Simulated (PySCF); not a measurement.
Symmetry of computed structures. The calculation used PBE0/pcSseg-1 in PySCF (dipole) on a GFN2-xTB geometry, gas phase. The symmetry is that of the one conformer found, every atom within 0.08 Å of its image; none is proved a minimum here.

Point group, rotor type and polarity of `[CH3:1][O:2][Si@@H:3]([O:4][CH:5]([CH3:6])[CH3:7])[SiH2:8][Cl:9]` with C1–O2–Si3–O4 53°, O2–Si3–O4–C5 169°, Si3–O4–C5–C6 135°, O2–Si3–Si8–Cl9 -179°?

C1; asymmetric top; symmetry number 1; this conformer is chiral (no improper operation); dipole 2.34 D; A, B, C = 953.8, 766.0, 470.2 MHz.

What symmetry has `[CH2:1]=[CH:2][CH2:3][Si@@H:4]([PH2:5])[CH:6]([SiH3:7])[SiH3:8]` with C1–C2–C3–Si4 -110°, C2–C3–Si4–P5 -51°, C3–Si4–P5–H -55° and -148°, C3–Si4–C6–Si7 56°?

C1; asymmetric top; symmetry number 1; this conformer is chiral (no improper operation); dipole 0.75 D.

`[H]/[N:1]=[CH:2]\[C:3]([F:4])([F:5])[Si@@H:6]1[CH2:7][SiH2:8][SiH2:9]1` with N1–C2–C3–F4 32°, C2–C3–Si6–C7 -70°, C3–Si6–C7–Si8 -94°, Si6–C7–Si8–Si9 -11°, C7–Si8–Si9–Si6 9°, C3–Si6–Si9–Si8 96°: symmetry, top, dipole?

C1; near-prolate asymmetric top; symmetry number 1; this conformer is chiral (no improper operation); dipole 2.61 D.

Run times: 3 timed runs behind this (PBE0/pcSseg-1 NMR shielding; inputs of 18 to 23 atoms) took 77 s to 3.5 min of wall time each, on one thread of Arm Neoverse N1 or Intel Xeon at 2.5 GHz. The hosts were shared with other jobs.
